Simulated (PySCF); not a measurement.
**Telling isomers of C4H6F2O apart by NMR**

No solvent model, rapidly exchanging positions averaged, one computed conformer, non-relativistic. GFN2-xTB structure; GIAO PBE0/pcSseg-1 shieldings; PySCF 2.14.

Shifts are taken against calculated references (same method and geometry level): ¹H and ¹³C vs TMS. Splittings of carbon signals by F and P are missing where no couplings were computed. Where no couplings were computed, multiplicities follow the n + 1 count of equivalent neighbours, and m marks all less simple cases (inequivalent or close neighbours, rings, F or P nearby). Shifts are as computed. Against solution values, carbons near 30 ppm lie about +3 ppm off and those near 130 ppm about +5 ppm. Of 1211 compounds with measured shifts, 218 miss one by over three times the rms of a fit or turn the order of signals round; such compounds aren't used in these exercises.

(1) Tabulate the signals of `FC(F)[C@@H]1CCO1`, `CO/C(F)=C(\C)F`, `CC(C)(F)C(=O)F` and their relative energies.

(2) What is the quickest way to tell FC(F)[C@@H]1CCO1 from CO/C(F)=C(\C)F?

(3) What is the quickest way to tell FC(F)[C@@H]1CCO1 from CC(C)(F)C(=O)F?

(4) What is the quickest way to tell CO/C(F)=C(\C)F from CC(C)(F)C(=O)F?

Answers

(1) 
```json
{"SMILES": "FC(F)[C@@H]1CCO1", "carbon types": "2×CH 2×CH2", "δC": "122.5, 83.7, 72.6, 21.4", "δH": "6.17 (m, 1H), 4.86 (m, 1H), 4.82 (m, 1H), 4.79 (m, 1H), 3.01 (m, 1H), 2.80 (m, 1H)", "E rel. (kcal/mol)": "33.7"}
{"SMILES": "CO/C(F)=C(\\C)F", "carbon types": "2×C 2×CH3", "δC": "162.2, 135.5, 55.0, 14.9", "δH": "3.91 (s, 3H), 2.03 (m, 3H)", "E rel. (kcal/mol)": "41.4"}
{"SMILES": "CC(C)(F)C(=O)F", "carbon types": "2×C 2×CH3", "δC": "170.8, 93.8, 27.0", "δH": "1.71 (m, 6H)", "E rel. (kcal/mol)": "0.0"}
```

Energies are electronic energies at PBE0/pcSseg-1 on these geometries, without zero-point or thermal terms, each for the one conformer computed, which needn't be the lowest.

(2) Both give the same number of carbon signals, but DEPT or the intensities differ. The first has an sp3 CH bonded to 2 F at 122.5 ppm, the second an alkene carbon bearing oxygen (C) at 162.2 ppm. In the proton spectra the most deshielded non-exchanging signals are 6.17 (m, 1H) and 3.91 (s, 3H).

(3) Count the carbon signals: 4 against 3. The first has an sp3 CH bonded to 2 F at 122.5 ppm, the second a carbonyl carbon (C) at 170.8 ppm. In the proton spectra the most deshielded non-exchanging signals are 6.17 (m, 1H) and 1.71 (m, 6H).

(4) Count the carbon signals: 4 against 3. The first has a β carbon of an enol-ether or enamine type C=C (C) at 135.5 ppm, the second a fully substituted sp3 carbon bonded to F, α to a carbonyl (C) at 93.8 ppm. Their most deshielded carbons lie at 162.2 and 170.8 ppm. In the proton spectra the most deshielded non-exchanging signals are 3.91 (s, 3H) and 1.71 (m, 6H).

Time and hardware: 3 timed runs behind this (PBE0/pcSseg-1 NMR shielding; inputs of 13 atoms) needed 11 to 40 s of wall time each, on one thread of Arm Neoverse V1 or Arm Neoverse V2 (where recorded). Some hosts were shared, so the times are rough.
